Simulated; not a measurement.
All-electron atom: Sc+ in [Ar] 4s2 (not the ground configuration). Method: scalar-relativistic Kohn-Sham, BLYP, spin-polarised, spherical densities, finite nucleus; Fermi nuclear charge, rms radius 3.5459 fm; computed with a radial shooting solver on a logarithmic mesh with Libxc functionals.

Normalised radial functions P(r) = r R(r), r in bohr:

r	3s	3p
0.005303	0.0996	0.0029
0.006027	0.1113	0.0037
0.006905	0.1249	0.0048
0.007848	0.1388	0.0062
0.008991	0.1548	0.0080
0.01022	0.1709	0.0101
0.01171	0.1891	0.0130
0.01341	0.2081	0.0167
0.01524	0.2264	0.0211
0.01747	0.2460	0.0270
0.01985	0.2639	0.0339
0.02274	0.2816	0.0431
0.02606	0.2969	0.0545
0.02961	0.3080	0.0677
0.03393	0.3147	0.0848
0.03856	0.3148	0.1042
0.04418	0.3063	0.1288
0.05062	0.2868	0.1580
0.05753	0.2568	0.1899
0.06591	0.2106	0.2284
0.07491	0.1526	0.2688
0.08582	0.0753	0.3152
0.09754	-0.0114	0.3608
0.1117	-0.1156	0.4090
0.128	-0.2272	0.4535
0.1455	-0.3324	0.4880
0.1667	-0.4348	0.5115
0.1895	-0.5118	0.5158
0.2171	-0.5602	0.4951
0.2487	-0.5619	0.4425
0.2827	-0.5114	0.3598
0.3238	-0.3969	0.2350
0.3681	-0.2331	0.0844
0.4217	-0.0086	-0.1044
0.4793	0.2339	-0.2992
0.5491	0.4997	-0.5089
0.6291	0.7442	-0.7031
0.715	0.9282	-0.8542
0.8191	1.0506	-0.9638
0.931	1.0840	-1.0076
1.067	1.0337	-0.9880
1.222	0.9109	-0.9070
1.389	0.7529	-0.7886
1.591	0.5692	-0.6374
1.808	0.4055	-0.4900
2.072	0.2594	-0.3452
2.374	0.1507	-0.2247
2.698	0.0820	-0.1386
3.091	0.0383	-0.0755
3.513	0.0166	-0.0386
4.025	0.0059	-0.0167
4.574	0.0019	-0.0067
5.241	0.0005	-0.0022
6.004	0.0001	-0.0006
6.824	0.0000	-0.0001
7.819	0.0000	0.0000
8.886	0.0000	0.0000
10.18	0.0000	0.0000

3s: eigenvalue -67.243 eV, 2 radial nodes at r = 0.0960, 0.424 bohr, <r> = 1.06 bohr, 90 % of the charge inside 1.59 bohr. 3p: eigenvalue -45.615 eV, 1 radial node at r = 0.392 bohr, <r> = 1.14 bohr, 90 % of the charge inside 1.76 bohr.

The calculation behind this took 0.22 s of wall time on one thread (processor not recorded).
